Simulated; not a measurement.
C2H4BFO2, SMILES O[C@@H]1COB1F.

Geometry optimised at PBE0-D3(BJ)/def2-SVP. The structure was generated by enumeration; whether it is a known compound was not checked. The values are those of a single conformer.

Two levels are set side by side: PBE/def2-SVPD and CAM-B3LYP/def2-SVPD. Energy differences of separate SCF runs at the same geometry; the states with an electron removed or added have multiplicity 2 and 2. Differences are taken from unrounded values.

```
quantity                           CAM-B3LYP
---------------------------------  ---------
vertical ionisation energy (eV)        10.65
vertical singlet–triplet gap (eV)       5.93
```

**Question.** What does PBE give, and how far is it from CAM-B3LYP? (An estimate is asked for; the answer gives what the named calculation found.)

**Answer.** 
| quantity | PBE | PBE minus CAM-B3LYP |
|---|---|---|
| vertical ionisation energy (eV) | 10.10 | -0.55 |
| vertical singlet–triplet gap (eV) | 5.23 | -0.70 |
